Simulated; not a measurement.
Reactions of C2H8N2Si (`NC(N)=C[SiH3]`).

Isolated molecules relaxed with PBE0-D4/def2-TZVP; ΔE leaves out vibrations. CBS: MP2 limit from def2 TZ/QZ plus the TZ coupled-cluster correction, frozen cores. This one scheme is used for every species, atoms too. Double bonds are as drawn, so ΔE can hold a change between cis and trans. Functionals use def2-TZVPP. B3LYP here is the variant with VWN-RPA as its local correlation; programs differ in this. Open shells (•) are unrestricted, without spin–orbit coupling. Spin–orbit coupling would lower the free atoms: a little for C, Si. Elements past krypton have def2 core potentials. Bonds to Sb are less sure, by a few kJ/mol each and by 10 to 20 or more in all where they break to atoms, as the def2 sets lack core-valence functions. Each species was taken in one conformer, which may not be the lowest.

```tsv
reaction	B3LYP-D4 (eV)	MP2/CBS(def2) (eV)	HF/CBS(def2) (eV)
`NC(N)=C[SiH3]` + H₂ → `N/C=C/[SiH3]` + NH₃	-0.46	-0.47	-0.68
`NC(N)=C[SiH3]` → 2 C• + 8 H• + 2 N• + Si•	49.21	49.37	34.45
`NC(N)=C[SiH3]` + `N=C(O)O` → `N=C(O)[SiH3]` + `NC(N)=CO`	0.98	1.03	1.13
`NC(N)=C[SiH3]` + `C[SiH2]BO` → `C[SiH2]BO[SiH3]` + `C=C(N)N`	-0.66	-0.66	-0.92
`NC(N)=C[SiH3]` + `N=C[O][AlH2]` → `[AlH2][O]/C=N\[SiH3]` + `C=C(N)N`	-0.32	-0.33	-0.43
`NC(N)=C[SiH3]` → `C=N[SiH2]NC`	-0.52	-0.55	-0.77
`NC(N)=C[SiH3]` + `NBF` → `FBN[SiH3]` + `C=C(N)N`	-0.24	-0.28	-0.42
`NC(N)=C[SiH3]` + `[NH2][SbH2]` → `[SiH3][NH][SbH2]` + `C=C(N)N`	-0.42	-0.46	-0.56
`NC(N)=C[SiH3]` + `CB(O)[SiH3]` → `CB(O)[SiH2][SiH3]` + `C=C(N)N`	0.08	0.13	0.15
`NC(N)=C[SiH3]` → `NC/N=C/[SiH3]`	1.00	1.04	0.87
```

Give the CCSD(T)/CBS values in the same order. (An estimate is asked.)

Computed: -0.52, 48.85, 0.95, -0.67, -0.31, -0.58, -0.29, -0.45, 0.06, 0.93 eV.

Largest T1 diagnostic: 0.015, for `N=C[O][AlH2]`.

Wall-clock times of runs on species here (2 to 14 atoms): PBE0-D4/def2-TZVPP single point (20 runs), 0.05 to 5.5 s each on 2 to 4 threads; B3LYP-D4/def2-TZVPP single point (20 runs), 0.1 to 8.5 s each on 2 to 4 threads; PBE0-D4/def2-TZVP vibrational analysis (13 runs), 0.15 s to 3.1 min each on 2 threads; CCSD(T)/def2-TZVPP single point (20 runs), 0.1 s to 7.2 min each on 2 to 4 threads. They ran on various AMD EPYC, Arm Neoverse and Intel Xeon processors (where recorded). Some hosts were shared with other jobs. The program was a development build.
